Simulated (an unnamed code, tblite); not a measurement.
Removing an electron: Cu(CO)(SH) (CHCuOS). The state is a singlet with charge 0. Geometry: r2SCAN-D4/def2-SVP. The unnamed code, gas phase; energy differences of separate SCF runs; the oxidised species was run as a doublet alone.

Cartesian coordinates in Å:
```
Cu 0.018 -0.215 0.169
C -0.583 -0.838 -1.396
O -0.967 -1.221 -2.399
S 0.733 0.500 2.042
H 0.799 1.774 1.584
```

The xTB rows come from tblite. Correlated methods freeze 16 core orbitals.

Q: Estimate orbital energies and vertical ionisation energies at: GFN1-xTB; GFN2-xTB; HF/def2-TZVPP; PBE-D4/def2-TZVP; r2SCAN-D4/def2-TZVP; PBE0-D4/def2-TZVP; MP2/def2-TZVPP; CCSD/def2-TZVPP; CCSD(T)/def2-TZVPP.

A: 
```csv
level,−HOMO (eV),vertical IE (eV),−LUMO (eV),HOMO–LUMO gap (eV)
GFN1-xTB,10.97,14.24,9.04,1.92
GFN2-xTB,10.12,13.51,9.04,1.08
HF/def2-TZVPP,–,7.19,–,–
PBE-D4/def2-TZVP,5.54,8.74,3.40,2.14
r2SCAN-D4/def2-TZVP,5.75,8.71,3.28,2.47
PBE0-D4/def2-TZVP,6.46,8.61,2.52,3.93
MP2/def2-TZVPP,–,8.67,–,–
CCSD/def2-TZVPP,–,8.34,–,–
CCSD(T)/def2-TZVPP,–,8.51,–,–
```

 Raw xTB energy differences between charge states are shifted by several eV; the methods need an empirical correction for them.

The unnamed code was a development build.
